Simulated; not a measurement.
Relaxation of a periodic cell of 37 atoms, TiC$_{32}$Cl$_{4}$ (surface graphene monolayer, adsorbate TiCl4), to a largest force component of 0.03 eV/Å in at most 60 steps.

Computed with DFT PBE, scalar-relativistic, plane waves, PAW. Settings: PAW set soft_1, cutoff 420 eV, k mesh 2x2x1, gaussian smearing 0.05 eV, no spin polarisation.

```xyz
37
Lattice="9.8640 0.0000 0.0000 -4.9320 8.5425 0.0000 0.0000 0.0000 13.0000" Properties=species:S:1:pos:R:3
C 0.000 0.000 1.000
C 1.233 0.712 1.000
C -1.233 2.136 1.000
C 0.000 2.847 1.000
C -2.466 4.271 1.000
C -1.233 4.983 1.000
C -3.699 6.407 1.000
C -2.466 7.119 1.000
C 2.466 0.000 1.000
C 3.699 0.712 1.000
C 1.233 2.136 1.000
C 2.466 2.847 1.000
C 0.000 4.271 1.000
C 1.233 4.983 1.000
C -1.233 6.407 1.000
C 0.000 7.119 1.000
C 4.932 0.000 1.000
C 6.165 0.712 1.000
C 3.699 2.136 1.000
C 4.932 2.847 1.000
C 2.466 4.271 1.000
C 3.699 4.983 1.000
C 1.233 6.407 1.000
C 2.466 7.119 1.000
C 7.398 0.000 1.000
C 8.631 0.712 1.000
C 6.165 2.136 1.000
C 7.398 2.847 1.000
C 4.932 4.271 1.000
C 6.165 4.983 1.000
C 3.699 6.407 1.000
C 4.932 7.119 1.000
Ti -0.579 2.380 4.320
Cl 0.512 0.649 3.597
Cl 0.375 4.189 3.597
Cl -2.621 2.301 3.597
Cl -0.579 2.380 6.490
```

Q: Where does it end, and by what steps?

A: It converged. The force dipped under the threshold on the way, but the program's further checks kept it going. Limits of this set-up: slab without dipole correction, no dispersion correction for a molecule that may bind weakly, a typed lattice constant that wasn't relaxed here. After 10 steps the energy has fallen by 1.713 eV; Cl35 moved furthest, 1.32 Å.

```csv
step,energy less start (eV),largest force component (eV/Å),accepted
0,0.0000,1.693,yes
1,-0.8873,0.695,yes
2,-1.2938,0.300,yes
3,-1.4968,0.237,yes
4,-1.6102,0.159,yes
5,-1.6709,0.097,yes
6,-1.6999,0.046,yes
7,-1.7082,0.021,yes
8,-1.7123,0.022,yes
9,-1.7129,0.009,yes
10,-1.7131,0.005,yes
```

```xyz
37
Lattice="9.8640 0.0000 0.0000 -4.9320 8.5425 0.0000 0.0000 0.0000 13.0000" Properties=species:S:1:pos:R:3
C 0.001 0.001 0.795
C 1.234 0.713 0.795
C -1.232 2.137 0.795
C 0.001 2.849 0.795
C -2.465 4.273 0.795
C -1.232 4.985 0.795
C -3.698 6.408 0.797
C -2.465 7.120 0.797
C 2.467 0.001 0.796
C 3.700 0.713 0.797
C 1.235 2.137 0.795
C 2.467 2.849 0.796
C 0.001 4.273 0.795
C 1.234 4.985 0.796
C -1.232 6.408 0.797
C 0.001 7.120 0.797
C 4.933 0.001 0.797
C 6.166 0.713 0.797
C 3.700 2.137 0.797
C 4.933 2.849 0.797
C 2.467 4.273 0.797
C 3.700 4.985 0.797
C 1.234 6.408 0.797
C 2.467 7.120 0.797
C 7.399 0.001 0.796
C 8.632 0.713 0.795
C 6.166 2.137 0.796
C 7.399 2.849 0.795
C 4.933 4.273 0.797
C 6.166 4.985 0.797
C 3.700 6.408 0.797
C 4.933 7.120 0.796
Ti -0.588 2.371 5.624
Cl 0.511 0.639 4.873
Cl 0.365 4.203 4.915
Cl -2.649 2.293 4.908
Cl -0.576 2.345 7.807
```

Whether the end is a true minimum wasn't checked by a vibrational analysis.

The run took 98 s on 4 threads of Arm Neoverse V1, on a shared host, peak memory 2.8 GiB.
